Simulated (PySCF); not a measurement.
A structure optimised at PBE0-D3(BJ)/def2-SVP (Å):
```
atom  x, y, z in Å
C1    -2.6749    0.1648    0.1317
C2    -1.4931    0.4704   -0.4043
C3    -0.3074   -0.4455   -0.4366
N4     0.8557    0.1691    0.1643
Si5    2.4868   -0.0622   -0.3650
H6    -2.8553   -0.8132    0.5912
H7    -3.5078    0.8728    0.1276
H8    -1.3283    1.4609   -0.8461
H9    -0.0638   -0.6737   -1.4909
H10   -0.5794   -1.4141    0.0296
H11    0.6947    0.4920    1.1122
H12    3.0892   -1.4066   -0.0649
H13    3.3301    0.9692    0.3102
H14    2.5281    0.1062   -1.8509
```

Neutral, closed shell.

Question: Read off the bonds between heavy atoms and their formal orders.

Answer: C1–C2 1.33 Å (double); C2–C3 1.50 Å (single); C3–N4 1.45 Å (single); N4–Si5 1.73 Å (single). Bonds to hydrogen (Å): C1–H6 1.10; C1–H7 1.09; C2–H8 1.10; C3–H9 1.11; C3–H10 1.11; N4–H11 1.01; Si5–H12 1.50; Si5–H13 1.49; Si5–H14 1.50.

Question: Write the SMILES.

Answer: `C=CCN[SiH3]`, C3H9NSi. Among its features: C=C double bond and Si–H bond.

Question: What is the point group of this geometry?

Answer: C1 (no symmetry element, even within 0.4 Å).

Question: Classify the heavy atoms.

Answer: C1: terminal =CH2 carbon; C2: alkene CH carbon; C3: sp3 carbon bound to nitrogen; N4: silicon-bound nitrogen; Si5: SiH3 silicon.

Question: What is the arrangement about Si5?

Answer: It has 4 neighbours (N4, H12, H13, H14) and is distorted tetrahedral (angles from 106.7° to 115.9°).

Question: What is the arrangement about C1?

Answer: It has 3 neighbours (C2, H6, H7) and is planar (angles 121.7°, 121.3° and 117.0°, sum 360.0°, 0.00 Å off the plane of its three neighbours).

These are computed values.

Cost: the PBE0-D3(BJ)/def2-SVP geometry optimisation behind this (14 atoms in its input) needed 34 s of wall time on one thread of Arm Neoverse V2, with a peak memory of 0.5 GiB. The host was shared with other jobs, which can slow a run.
